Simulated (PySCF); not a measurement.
PySCF input file for HLiO, SMILES [Li][OH], CAM-B3LYP/def2-TZVPD. Geometry optimised at r2SCAN-D4/def2-TZVPD. The isomer is the one that the SMILES or the coordinates give; other isomers of the formula were not compared.

```python
import numpy as np
from pyscf import gto, scf, dft, lo
from pyscf.data import radii
from pyscf.prop.polarizability import rks as pol

mol = gto.M(
    atom='''
    Li    0.00000000    0.00000000    1.27004798
    O     0.00000000    0.00000000   -0.31762963
    H     0.00000000    0.00000000   -1.26910695
    ''',
    basis='def2-TZVPD',
    charge=0,
    spin=0,
    symmetry=True,
    symmetry_subgroup='C2v',
    max_memory=1600,
    verbose=4,
)
mf = dft.RKS(mol, xc='cam-b3lyp').density_fit(auxbasis='def2-universal-jkfit')
mf.grids.level = 3
mf.conv_tol = 1e-10
mf.max_cycle = 100
mf.kernel()
mf.analyze()

# [left out here: the lines that compute and print the populations, bond orders and multipoles]
```

It prints:

```
PySCF version 2.14.0

[INPUT] verbose = 4
[INPUT] num. atoms = 3
[INPUT] num. electrons = 12
[INPUT] charge = 0
[INPUT] spin (= nelec alpha-beta = 2S) = 0
[INPUT] symmetry True subgroup C2v
[INPUT] Mole.unit = angstrom
[INPUT] Symbol           X                Y                Z      unit          X                Y                Z       unit  Magmom
[INPUT]  1 Li     0.000000000000   0.000000000000   1.270047980000 AA    0.000000000000   0.000000000000   2.400042847257 Bohr   0.0
[INPUT]  2 O      0.000000000000   0.000000000000  -0.317629630000 AA    0.000000000000   0.000000000000  -0.600233009747 Bohr   0.0
[INPUT]  3 H      0.000000000000   0.000000000000  -1.269106950000 AA    0.000000000000   0.000000000000  -2.398264558282 Bohr   0.0

nuclear repulsion = 13.0737950560828
point group symmetry = Coov, use subgroup C2v
symmetry origin: [ 0.0000000e+00  0.0000000e+00 -7.8738589e-09]
symmetry axis x: [1. 0. 0.]
symmetry axis y: [0. 1. 0.]
symmetry axis z: [0. 0. 1.]
num. orbitals of irrep A1 = 32
num. orbitals of irrep A2 = 4
num. orbitals of irrep B1 = 15
num. orbitals of irrep B2 = 15
number of shells = 28
number of NR pGTOs = 89
number of NR cGTOs = 66
basis = def2-TZVPD
ecp = {}


[settings echo left out]
init E= -83.1531240291946
HOMO (B2) = -0.485879159774954  LUMO (A1) = -0.0839506599886732  gap/eV = 10.93703
cycle= 1 E= -83.1872703020597  delta_E= -0.0341  |g|=    1  |ddm|= 1.08
HOMO (B1) = -0.0478640133928063  LUMO (A1) = -0.0126401295043692  gap/eV = 0.95849
cycle= 2 E= -82.6362898230498  delta_E= 0.551  |g|=  1.9  |ddm|= 1.25
HOMO (B1) = -0.310848101960662  LUMO (A1) = -0.021976090100523  gap/eV = 7.86061
cycle= 3 E= -83.3784038306369  delta_E= -0.742  |g|= 0.0875  |ddm|= 0.849
HOMO (B1) = -0.286065334205848  LUMO (A1) = -0.022484216039679  gap/eV = 7.17241
cycle= 4 E= -83.3803059946978  delta_E= -0.0019  |g|= 0.0181  |ddm|= 0.0688
HOMO (B2) = -0.287493434874437  LUMO (A1) = -0.0210134657253462  gap/eV = 7.25129
cycle= 5 E= -83.3803597999952  delta_E= -5.38e-05  |g|= 0.00422  |ddm|= 0.0123
HOMO (B1) = -0.288520217772096  LUMO (A1) = -0.0208140070642457  gap/eV = 7.28466
cycle= 6 E= -83.3803635408458  delta_E= -3.74e-06  |g|= 0.000443  |ddm|= 0.00357
HOMO (B1) = -0.288575350146855  LUMO (A1) = -0.0207620513090916  gap/eV = 7.28757
cycle= 7 E= -83.3803636057477  delta_E= -6.49e-08  |g|= 3.72e-05  |ddm|= 0.000632
HOMO (B2) = -0.288574132308694  LUMO (A1) = -0.0207493592059365  gap/eV = 7.28788
cycle= 8 E= -83.3803636067774  delta_E= -1.03e-09  |g|= 6.94e-06  |ddm|= 9.34e-05
HOMO (B1) = -0.288572762099429  LUMO (A1) = -0.0207471482405808  gap/eV = 7.28791
cycle= 9 E= -83.3803636067923  delta_E= -1.49e-11  |g|= 5.33e-07  |ddm|= 7.56e-06
HOMO (B2) = -0.288572684955674  LUMO (A1) = -0.020747667608795  gap/eV = 7.28789
Extra cycle  E= -83.3803636067922  delta_E= 2.84e-14  |g|= 4.18e-07  |ddm|= 9.73e-07
converged SCF energy = -83.3803636067922
**** SCF Summaries ****
Total Energy =                         -83.380363606792244
Nuclear Repulsion Energy =              13.073795056082833
One-electron Energy =                 -141.284478667345098
Two-electron Energy =                   44.830320004470025
Two-electron Coulomb Energy =           55.703190024025133
DFT Exchange-Correlation Energy =      -10.872870019555105
HOMO-LUMO gap [eV] =                     7.287889932839128
Wave-function symmetry = A1
occupancy for each irrep:     A1   A2   B1   B2
                               4    0    1    1
**** MO energy ****
MO #1 (A1 #1), energy= -19.0850463862418 occ= 2
MO #2 (A1 #2), energy= -2.05044795425294 occ= 2
MO #3 (A1 #3), energy= -0.935439039501645 occ= 2
MO #4 (A1 #4), energy= -0.45056424792557 occ= 2
MO #5 (B1 #1), energy= -0.288572684955675 occ= 2
MO #6 (B2 #1), energy= -0.288572684955674 occ= 2
MO #7 (A1 #5), energy= -0.020747667608795 occ= 0
MO #8 (B1 #2), energy= 0.0274456051649755 occ= 0
MO #9 (B2 #2), energy= 0.0274456051649752 occ= 0
MO #10 (A1 #6), energy= 0.0365967196363022 occ= 0
MO #11 (A1 #7), energy= 0.0753722412719723 occ= 0
MO #12 (B1 #3), energy= 0.114691063794113 occ= 0
MO #13 (B2 #3), energy= 0.114691063794114 occ= 0
MO #14 (A1 #8), energy= 0.120129017871371 occ= 0
MO #15 (B1 #4), energy= 0.155873486200986 occ= 0
MO #16 (B2 #4), energy= 0.155873486200983 occ= 0
MO #17 (A1 #9), energy= 0.184737829091368 occ= 0
MO #18 (A1 #10), energy= 0.256641780277388 occ= 0
MO #19 (A1 #11), energy= 0.283463959640992 occ= 0
MO #20 (B1 #5), energy= 0.321695261264464 occ= 0
MO #21 (B2 #5), energy= 0.321695261264468 occ= 0
MO #22 (A1 #12), energy= 0.413570359047818 occ= 0
MO #23 (A2 #1), energy= 0.438836401365612 occ= 0
MO #24 (A1 #13), energy= 0.438836497031978 occ= 0
MO #25 (B1 #6), energy= 0.462125860963934 occ= 0
MO #26 (B2 #6), energy= 0.462125860963936 occ= 0
MO #27 (A1 #14), energy= 0.591193801779099 occ= 0
MO #28 (A1 #15), energy= 0.735573920219288 occ= 0
MO #29 (B1 #7), energy= 0.761856045708001 occ= 0
MO #30 (B2 #7), energy= 0.761856045708005 occ= 0
MO #31 (B1 #8), energy= 0.823260894385813 occ= 0
MO #32 (B2 #8), energy= 0.823260894385818 occ= 0
MO #33 (A1 #16), energy= 0.87714755291934 occ= 0
MO #34 (A1 #17), energy= 0.941674773094462 occ= 0
MO #35 (A1 #18), energy= 1.19467555783856 occ= 0
MO #36 (A1 #19), energy= 1.69306556260685 occ= 0
MO #37 (B1 #9), energy= 1.73097947439252 occ= 0
MO #38 (B2 #9), energy= 1.73097947439253 occ= 0
MO #39 (A2 #2), energy= 1.85282207853903 occ= 0
MO #40 (A1 #20), energy= 1.85282523778441 occ= 0
MO #41 (B1 #10), energy= 2.27092895132289 occ= 0
MO #42 (B2 #10), energy= 2.2709289513229 occ= 0
MO #43 (A1 #21), energy= 2.30582643915934 occ= 0
MO #44 (A1 #22), energy= 2.71847737917913 occ= 0
MO #45 (B1 #11), energy= 2.90530616230172 occ= 0
MO #46 (B2 #11), energy= 2.90530616230173 occ= 0
MO #47 (A1 #23), energy= 2.98302363882426 occ= 0
MO #48 (A1 #24), energy= 3.32757571366771 occ= 0
MO #49 (A1 #25), energy= 4.12824901295862 occ= 0
MO #50 (A1 #26), energy= 5.27687708084529 occ= 0
MO #51 (A2 #3), energy= 5.27702612633385 occ= 0
MO #52 (B1 #12), energy= 5.32263599102037 occ= 0
MO #53 (B2 #12), energy= 5.32263599102037 occ= 0
MO #54 (B1 #13), energy= 5.594222037155 occ= 0
MO #55 (B2 #13), energy= 5.594222037155 occ= 0
MO #56 (B1 #14), energy= 6.01478660821232 occ= 0
MO #57 (B2 #14), energy= 6.01478660821232 occ= 0
MO #58 (A1 #27), energy= 6.15027879305899 occ= 0
MO #59 (A1 #28), energy= 6.5261693086131 occ= 0
MO #60 (A2 #4), energy= 6.53662783573997 occ= 0
MO #61 (A1 #29), energy= 6.53695221922469 occ= 0
MO #62 (B1 #15), energy= 6.64778753304689 occ= 0
MO #63 (B2 #15), energy= 6.6477875330469 occ= 0
MO #64 (A1 #30), energy= 7.28420005159734 occ= 0
MO #65 (A1 #31), energy= 14.9830688052707 occ= 0
MO #66 (A1 #32), energy= 43.6472136101095 occ= 0
 ** Mulliken pop on meta-lowdin orthogonal AOs  **
 ** Mulliken pop  **
pop of  0 Li 1s           1.99866
pop of  0 Li 2s           0.07033
pop of  0 Li 3s           0.00039
pop of  0 Li 4s           0.00011
pop of  0 Li 5s           0.00015
pop of  0 Li 2px          0.01739
pop of  0 Li 2py          0.01739
pop of  0 Li 2pz          0.00808
pop of  0 Li 3px          0.00391
pop of  0 Li 3py          0.00391
pop of  0 Li 3pz          0.00545
pop of  0 Li 4px          0.00031
pop of  0 Li 4py          0.00031
pop of  0 Li 4pz          0.00001
pop of  0 Li 5px          0.00030
pop of  0 Li 5py          0.00030
pop of  0 Li 5pz          0.00131
pop of  1 O 1s            1.99995
pop of  1 O 2s            1.72256
pop of  1 O 3s            0.00672
pop of  1 O 4s            0.00036
pop of  1 O 5s            0.00047
pop of  1 O 6s            0.00027
pop of  1 O 2px           1.93690
pop of  1 O 2py           1.93690
pop of  1 O 2pz           1.50623
pop of  1 O 3px           0.02622
pop of  1 O 3py           0.02622
pop of  1 O 3pz           0.00186
pop of  1 O 4px           0.00056
pop of  1 O 4py           0.00056
pop of  1 O 4pz           0.00174
pop of  1 O 5px           0.00053
pop of  1 O 5py           0.00053
pop of  1 O 5pz           0.00076
pop of  1 O 3dxy          0.00000
pop of  1 O 3dyz          0.00001
pop of  1 O 3dz^2         0.00355
pop of  1 O 3dxz          0.00001
pop of  1 O 3dx2-y2       0.00000
pop of  1 O 4dxy          0.00000
pop of  1 O 4dyz          0.00071
pop of  1 O 4dz^2         0.00024
pop of  1 O 4dxz          0.00071
pop of  1 O 4dx2-y2       0.00000
pop of  1 O 5dxy          0.00000
pop of  1 O 5dyz          0.00104
pop of  1 O 5dz^2         0.00077
pop of  1 O 5dxz          0.00104
pop of  1 O 5dx2-y2       0.00000
pop of  1 O 4f-3          0.00000
pop of  1 O 4f-2          0.00000
pop of  1 O 4f-1          0.00024
pop of  1 O 4f+0          0.00082
pop of  1 O 4f+1          0.00024
pop of  1 O 4f+2          0.00000
pop of  1 O 4f+3          0.00000
pop of  2 H 1s            0.65366
pop of  2 H 2s            0.00828
pop of  2 H 3s            0.00584
pop of  2 H 2px           0.00766
pop of  2 H 2py           0.00766
pop of  2 H 2pz           0.00080
pop of  2 H 3px           0.00422
pop of  2 H 3py           0.00422
pop of  2 H 3pz           0.00062
 [note: PySCF takes these on meta-Lowdin orbitals]
 ** Mulliken atomic charges  **
charge of    0Li =      0.87169
charge of    1O =     -1.17872
charge of    2H =      0.30703
Dipole moment(X, Y, Z, Debye):  0.00000,  0.00000,  4.50459
Mulliken charges [ 0.8132 -0.9602  0.1469] spin [0. 0. 0.]
lowdin charges [ 0.7193 -0.6055 -0.1138] spin [0. 0. 0.]
meta_lowdin charges [ 0.8717 -1.1787  0.307 ] spin [0. 0. 0.]
IAO charges [ 0.9255 -1.2697  0.3442] spin [0. 0. 0.]
bond order Li1-O2: Mayer 0.374, Wiberg (Lowdin) 0.753
bond order O2-H3: Mayer 1.137, Wiberg (Lowdin) 1.607
dipole / D [0.     0.     4.5046] traceless quadrupole (Buckingham) / D A [[-5.5836  0.      0.    ]
 [ 0.     -5.5836  0.    ]
 [ 0.      0.     11.1672]]
ESP charges [ 0.9019 -1.4536  0.5517]
Isotropic polarizability 17.3550484203
Polarizability anisotropy 1.83741581666
```

Self-consistency was reached.

Cost: very roughly 5 core-seconds.
